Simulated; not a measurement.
Reactions of BFH4O2Si, SMILES `OB(F)O[SiH3]`.

Calculated with an electronic-structure code (gas phase, PBE0-D4/def2-TZVP geometries, no zero-point term in ΔE). CCSD(T)/CBS adds triple-zeta CCSD(T) − MP2 to the extrapolated MP2 energy (def2 sets, frozen cores). This one scheme is used for every species. DFT in def2-TZVPP. def2 core potentials past Kr. For Ga, Te outer-core shells are correlated without core-valence functions, which leaves a few kJ/mol of doubt a bond. Scalar relativity is left out up to krypton. Each species was taken in one conformer, which may not be the lowest.

```json
{"reaction": "`OB(F)O[SiH3]` + CH₃SH → `CSB(O)F` + `O[SiH3]`", "CCSD(T)/CBS(def2) (eV)": "0.69"}
{"reaction": "`OB(F)O[SiH3]` + `BO` → `OBB(O)F` + `O[SiH3]`", "CCSD(T)/CBS(def2) (eV)": "1.60"}
{"reaction": "`OB(F)O[SiH3]` + `[CH3][Ga]([CH3])[OH]` → `[CH3][Ga]([CH3])[O][SiH3]` + `OB(O)F`", "CCSD(T)/CBS(def2) (eV)": "?"}
{"reaction": "`OB(F)O[SiH3]` + `C[O][Al]([F])[O][SiH3]` → `COB(F)O[SiH3]` + `[OH][Al]([F])[O][SiH3]`", "CCSD(T)/CBS(def2) (eV)": "-0.08"}
{"reaction": "`OB(F)O[SiH3]` + `[F][AlH2]` → `O[B](O[SiH3])[AlH][F]` + H–F", "CCSD(T)/CBS(def2) (eV)": "1.82"}
{"reaction": "`OB(F)O[SiH3]` + `C=N` → `C=NB(O)F` + `O[SiH3]`", "CCSD(T)/CBS(def2) (eV)": "?"}
{"reaction": "`OB(F)O[SiH3]` + `O[Si](O)(F)O[SiH3]` → `O[Si](F)(O[SiH3])O[SiH3]` + `OB(O)F`", "CCSD(T)/CBS(def2) (eV)": "-0.16"}
{"reaction": "`OB(F)O[SiH3]` + `[CH3][GaH][SiH3]` → `OB([SiH3])O[SiH3]` + `[CH3][GaH][F]`", "CCSD(T)/CBS(def2) (eV)": "?"}
{"reaction": "`OB(F)O[SiH3]` + `C#CN` → `C#CN[SiH3]` + `OB(O)F`", "CCSD(T)/CBS(def2) (eV)": "0.39"}
{"reaction": "`OB(F)O[SiH3]` + `O=C[TeH]` → `O=C[Te][SiH3]` + `OB(O)F`", "CCSD(T)/CBS(def2) (eV)": "0.28"}
```

Question: Fill in the missing values. (Estimate.)

Answer: Computed: `OB(F)O[SiH3]` + `[CH3][Ga]([CH3])[OH]` → `[CH3][Ga]([CH3])[O][SiH3]` + `OB(O)F`: -0.17 eV; `OB(F)O[SiH3]` + `C=N` → `C=NB(O)F` + `O[SiH3]`: +0.76 eV; `OB(F)O[SiH3]` + `[CH3][GaH][SiH3]` → `OB([SiH3])O[SiH3]` + `[CH3][GaH][F]`: +0.74 eV.

Largest T1 diagnostic: 0.016, for `O=C[TeH]`.

Wall-clock times of runs on species here (2 to 14 atoms): PBE0-D4/def2-TZVPP single point (26 runs), 0.15 to 6 s each on 2 to 4 threads, plus one NVIDIA H100 GPU for 3 of the runs; PBE0-D4/def2-TZVP vibrational analysis (22 runs), 1.2 s to 4.2 min each on 2 to 4 threads, plus one NVIDIA H100 GPU for one of the runs. They ran on various AMD EPYC, Arm Neoverse and Intel Xeon processors (where recorded). Some hosts and some GPUs were shared, so the times are rough. The program was a development build.
